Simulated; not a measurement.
Someone meant to run CAM-B3LYP/def2-SV(P) on C$_{3}$H$_{7}$, charge +1, singlet, geometry from GFN2-xTB (a state made from the parent by changing its charge).

Here is a job for the program.
Input:
```yaml
crystal:
  periodic: [false, false, false]
  atoms:
    - {symbol: C, position_ang: [1.24701992, 0.22197963, 0.19072894]}
    - {symbol: C, position_ang: [0.03215475, -0.27921982, -0.35640899]}
    - {symbol: C, position_ang: [-1.27506950, 0.02159251, 0.12017772]}
    - {symbol: H, position_ang: [1.91425546, -0.61745011, 0.44033137]}
    - {symbol: H, position_ang: [1.12260656, 0.88662236, 1.04259355]}
    - {symbol: H, position_ang: [1.83835994, 0.70493350, -0.60250462]}
    - {symbol: H, position_ang: [0.10928443, -0.94898519, -1.21132822]}
    - {symbol: H, position_ang: [-1.81431902, -0.91369587, 0.33603075]}
    - {symbol: H, position_ang: [-1.89021454, 0.40868774, -0.70680523]}
    - {symbol: H, position_ang: [-1.30460378, 0.69377365, 0.97469641]}
basis:
  gaussian:
    orbitals: def2-SV_P_.json
hamiltonian:
  xc: cam_b3lyp
total_charge: 1
magnetization: {spin_polarized: true, initial_magnetization: 2}
```
The basis file holds def2-SV(P) in the JSON format of the Basis Set Exchange.

The log (banner, timings and long lists left out):

```
Functional definition: CAM-B3LYP
664 factors; integrals over basis functions are off by at most 5.1e-4 eV
216 factors; integrals over basis functions are off by at most 4.8e-6 eV
mean field evaluation 1: about -3198.2740 eV, gradient 3.9e1 eV
mean field evaluation 2: about -3200.8745 eV, gradient 3.2e1 eV
mean field evaluation 4: about -3206.1216 eV, gradient 7.1e-1 eV
mean field evaluation 8: about -3206.3082 eV, gradient 1.8e-2 eV
mean field evaluation 16: about -3206.3082 eV, gradient 6.6e-5 eV
mean field evaluation 32: about -3205.3819 eV, gradient 5.1e0 eV
mean field -3206.30822472 eV, -117.8296539448 hartree, gradient 4.3e-6 eV, S^2 2.007063; 3 other end points of the search recorded, 0 dependent functions left out
reference -3206.30832207 eV, -117.8296575222 hartree; 13, 11 occupied and 43, 45 virtual orbitals, 664 factors
Total energy: -3206.30832207 eV, -117.8296575222 hartree
```

Task: Why isn't this the intended calculation, and what should change?

Result: 2 unpaired electrons were typed, another state of the same parity. The run ends without an error, but with the wrong result: -117.82966 Eh against -118.01821 Eh for the correct input (118.3 kcal/mol). Signs: <S^2> 2.01 in place of 0.00. Mend: 0.
```diff
 total_charge: 1
-magnetization: {spin_polarized: true, initial_magnetization: 2}
```
